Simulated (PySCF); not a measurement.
# `CSc1cccnc1`, C₆H₇NS

Geometry:
```csv
atom,x (Å),y (Å),z (Å)
C1,-2.829,0.182,-0.243
S2,-1.541,-0.614,-1.246
C3,-0.049,-0.240,-0.387
C4,1.140,-0.741,-0.918
C5,2.330,-0.465,-0.274
C6,2.292,0.301,0.884
N7,1.168,0.777,1.390
C8,0.029,0.519,0.777
H9,-3.766,-0.044,-0.743
H10,-2.832,-0.239,0.758
H11,-2.673,1.256,-0.220
H12,1.113,-1.335,-1.819
H13,3.267,-0.835,-0.659
H14,3.192,0.545,1.431
H15,-0.847,0.941,1.246
```

Method: TDDFT BHandHLYP/aug-cc-pVDZ excited states, vertical, IEF-PCM benzene (non-equilibrium response) in PySCF 2.14.0. Geometry: GFN2-xTB.

(1) Give the one- and two-photon strengths of the lowest singlets.

## Answers

(1) δ for parallel linear polarisation; σ at the peak of a Lorentzian of half width 0.1 eV, single beam; Ω is circular over linear.
| state | E (eV) | f | photon λ (nm) | δ (au) | σ (GM) | Ω | main |
| --- | --- | --- | --- | --- | --- | --- | --- |
| S1 | 4.89 | 0.118 | 507 | 151 | 1.32 | 1.07 | HOMO→LUMO 0.93 |
| S2 | 5.33 | 0.006 | 465 | 2.56 | 0.03 | 1.50 | HOMO−1→LUMO 0.93 |

Among these, the strongest one-photon state is S1, the strongest two-photon state S1, with a dipole change of 4.4 D (relaxed, norm of the difference vector).

The PySCF run behind this (15 atoms in its input) took 41 s (wall time) on one thread of Arm Neoverse V1. The host was shared with other jobs.
